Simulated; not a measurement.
Species: Bk XXXVIII. Configuration: [Kr] 4d10 4f14 (the NIST ground configuration).

Calculated with a radial shooting solver on a logarithmic mesh with Libxc functionals: scalar-relativistic Kohn-Sham, PBE, spin-polarised, spherical densities, finite nucleus; Fermi nuclear charge, rms radius 5.82 fm (estimated from 0.836 A^(1/3) + 0.57 fm).

Energy parts (hartree):
total: -31362.4759
kinetic: 37828.5781
electron-nucleus: -77399.9276
Hartree: 8680.4944
exchange-correlation: -471.6208

Orbitals (lengths in bohr, moments of r in powers of bohr; r(max) is where P^2 peaks; r(90%) holds 90 % of the orbital's charge):
| orbital | occ. | eigenvalue (hartree) | r(90%) | r(max) | <r> |
|---|---|---|---|---|---|
| 1s | 2 | -4899.223 | 0.0235 | 0.007360 | 0.01260 |
| 2s | 2 | -971.7352 | 0.0827 | 0.04443 | 0.05282 |
| 2p | 6 | -800.2884 | 0.0819 | 0.03856 | 0.04996 |
| 3s | 2 | -281.9715 | 0.200 | 0.1261 | 0.1362 |
| 3p | 6 | -234.8798 | 0.212 | 0.1301 | 0.1416 |
| 3d | 10 | -197.3975 | 0.199 | 0.1065 | 0.1290 |
| 4s | 2 | -104.8909 | 0.415 | 0.2786 | 0.2907 |
| 4p | 6 | -89.29227 | 0.451 | 0.2995 | 0.3135 |
| 4d | 10 | -74.85007 | 0.471 | 0.3006 | 0.3211 |
| 4f | 14 | -60.17003 | 0.466 | 0.2557 | 0.3068 |

The highest occupied level is 4f at -1637.3 eV. Summed over all electrons, <r^2> = 3.958 bohr^2, which gives a Langevin (diamagnetic) susceptibility term of -3.13 x 10^-6 cm^3/mol. The electron density at the nucleus is 1.052e+07 e/bohr^3 (large components only).

The calculation behind this took 0.2 s on one thread (processor not recorded).
